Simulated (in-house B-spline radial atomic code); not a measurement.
Checks on a self-consistent run for At⁵⁹⁺, [Ar] 3d8. Method: Dirac-Hartree-Fock, average of configuration, Fermi nucleus of rms radius 5.53912 fm. Calculated with an all-electron radial atomic-structure program (B-spline basis).

```csv
orbital,q,ε (Eh),<1/r>,<r²>,small-component weight
1s1/2,2,-3682.15559,107.15,0.000325131,0.10611
2s1/2,2,-784.21678,26.7795,0.0048128,0.024819
2p1/2,2,-759.12619,26.671,0.00337273,0.024849
2p3/2,4,-662.69333,20.8771,0.00452295,0.021686
3s1/2,2,-286.67647,10.1096,0.0295311,0.0088937
3p1/2,2,-275.82014,10.0053,0.0266082,0.0088121
3p3/2,4,-252.31072,8.49597,0.0318713,0.0079749
3d3/2,3.2,-236.35947,8.36204,0.0237905,0.0077817
3d5/2,4.8,-231.34304,8.0323,0.0251928,0.007558
```

Electron-electron repulsion V_ee = 2694.9755 hartree.

Problem. What total energy follows from the eigenvalues?

Solution. The eigenvalues count the repulsion twice, so E = Σqε - V_ee = -17102.803 - 2694.975 = -19797.779 hartree; the run printed -19797.779.

Problem. Does the Dirac virial theorem hold?

Solution. For a point nucleus E = -2c²Σq·w, with w the small-component weight. Here Σq·w = 0.5268 and c = 137.0360, so the ratio E/(-2c²Σq·w) is 1.000628; the finite nucleus accounts for the departure from 1.

Problem. What diamagnetic shielding (Lamb formula) and susceptibility (Langevin formula) do the radii give?

Solution. σ = (α²/3)Σq<1/r> = 544.238/(3·137.036²) = 9660.5 ppm, and χ = -0.79199×10⁻⁶·Σq<r²> = -0.3738×10⁻⁶ cm³/mol with Σq<r²> = 0.47193 bohr². Both are non-relativistic formulas without the paramagnetism of open shells; for so heavy an element the full relativistic shielding is larger by tens of per cent and can be twice as large.

Run time: a run of the calculation behind this took 0.44 s of wall time on one thread (processor not recorded).
